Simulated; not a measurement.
A set of 12 reactions (redistribution), with CCSD(T)/CBS values in kJ/mol:

```tsv
reaction	ΔE
`C=C[SiH](O)Cl` + `BB(C)I` → `C=C[SiH](O)I` + `BB(C)Cl`	10.6
`N[CH]([SiH3])[GeH3]` + `C[O][Ge]([CH3])([OH])[OH]` → `[CH3][Ge]([OH])([OH])[GeH3]` + `COC(N)[SiH3]`	75.5
`C[O][Al]([SH])[Br]` + `CBCCO` → `O[CH2][Al]([SH])[Br]` + `CBCOC`	199.5
`[F][Sn]([F])([F])[GeH3]` + `[SiH3][Al]([Cl])[Cl]` → `[Cl][Al]([Cl])[GeH3]` + `[F][Sn]([F])([F])[SiH3]`	-4.2
`O[AsH][GeH3]` + `[CH3][Ge]([OH])([OH])[OH]` → `[CH3][Ge]([OH])([OH])[GeH3]` + `O[AsH]O`	49.6
`[CH3][In]([F])[O][SiH3]` + `F[Si](F)(Cl)O[SiH3]` → `[CH3][In]([F])[F]` + `F[Si](Cl)(O[SiH3])O[SiH3]`	3.4
`[AlH2][SiH3]` + `C[Se]B[SiH3]` → `C[Se][BH][AlH2]` + `[SiH3][SiH3]`	10.6
`CC(Cl)BN` + `C[BH][GeH3]` → `N[BH][GeH3]` + `CBC(C)Cl`	-14.4
`F[SiH](F)[SiH](Cl)Cl` + `O[SiH2]S[SiH2]F` → `F[SiH2]S[SiH](F)F` + `O[SiH2][SiH](Cl)Cl`	-5.8
`CCBCC` + `[CH3][AlH][SiH3]` → `CC[BH][AlH][CH3]` + `CC[SiH3]`	53.8
`C[O][Al]([SH])[Br]` + `C[SiH2]Cl` → `C[O][AlH][Br]` + `C[SiH](S)Cl`	46.5
`COB(OC)OC` + `[OH][Zr]([OH])([SH])[SH]` → `COB(S)OC` + `C[O][Zr]([OH])([OH])[SH]`	23.6
```

Program: an electronic-structure code. Geometries: PBE0-D4/def2-TZVP. ΔE: electronic, gas phase. CCSD(T)/CBS adds triple-zeta CCSD(T) − MP2 to the extrapolated MP2 energy (def2 sets, frozen cores). This one scheme is used for every species. DFT in def2-TZVPP. B3LYP here is the variant with VWN-RPA as its local correlation; programs differ in this. def2 core potentials past Kr. For As, Br, Ge, I, In, Se, Sn, Zr outer-core shells are correlated without core-valence functions, which leaves a few kJ/mol of doubt a bond. Scalar relativity is left out up to krypton. One conformer a species, not always the lowest. Close contacts that the SMILES don't draw, and that count in the energies: I···B 2.66 Å in `BB(C)I`; Cl···B 2.30 Å in `CBC(C)Cl`.

(1) Give the mean, mean absolute and largest difference (level minus CCSD(T)/CBS, kJ/mol) for: PBE-D4, r2SCAN-D4, PBE0-D4, B3LYP-D4, ωB97X-V, ωB97M-V, PBE, r2SCAN, HF/def2-TZVPP, MP2/def2-TZVPP, CCSD(T)/def2-TZVPP, HF/def2-QZVPP, SCS-MP2/def2-QZVPP, CCSD/CBS(def2). (An estimate is asked.)

The largest T1 diagnostic in the set is 0.017, for `[OH][Zr]([OH])([SH])[SH]` (customary mark 0.02).

CCSD(T)/CBS is a level of theory with its own doubt, and the functionals carry their triple-zeta basis error, so these figures describe this set and don't rank the functionals.

Results:

(1) Computed: 
```csv
level,mean,mean absolute,largest
PBE-D4,-5.9,8.5,-28.4
r2SCAN-D4,-1.9,3.8,-14.8
PBE0-D4,-2.9,4.6,-18.3
B3LYP-D4,-3.6,4.6,-16.8
ωB97X-V,-2.7,3.7,-8.3
ωB97M-V,-2.8,2.9,-8.3
PBE,-5.2,8.4,-30.9
r2SCAN,-1.7,3.7,-15.3
HF/def2-TZVPP,3.3,8.0,-23.0
MP2/def2-TZVPP,1.4,2.8,8.4
CCSD(T)/def2-TZVPP,0.7,0.9,2.6
HF/def2-QZVPP,3.2,7.8,-22.5
SCS-MP2/def2-QZVPP,0.7,2.3,7.6
CCSD/CBS(def2),0.6,1.4,-4.5
```

Wall-clock times of runs on species here (6 to 16 atoms): PBE-D4/def2-TZVPP single point (46 runs), 1.1 to 16 s each on 2 to 4 threads, plus one NVIDIA H100 GPU for 5 of the runs; CCSD(T)/def2-QZVPP single point, 3.9 s on one NVIDIA H100 GPU, with 2 threads; B3LYP-D4/def2-TZVPP single point (46 runs), 1.5 to 18 s each on 2 to 4 threads, plus one NVIDIA H100 GPU for 5 of the runs; wB97M-V/def2-TZVPP single point (46 runs), 3.4 to 35 s each on 2 to 4 threads, plus one NVIDIA H100 GPU for 5 of the runs; PBE0-D4/def2-TZVP relaxation (46 runs), 5.5 s to 7 min each on 2 to 4 threads, plus one NVIDIA H100 GPU for 7 of the runs; PBE0-D4/def2-TZVP vibrational analysis (36 runs), 20 s to 6.5 min each on 2 to 4 threads, plus one NVIDIA H100 GPU for 3 of the runs. They ran on various AMD EPYC, Arm Neoverse and Intel Xeon processors (where recorded). Some hosts and some GPUs were shared with other jobs. The program was a development build.
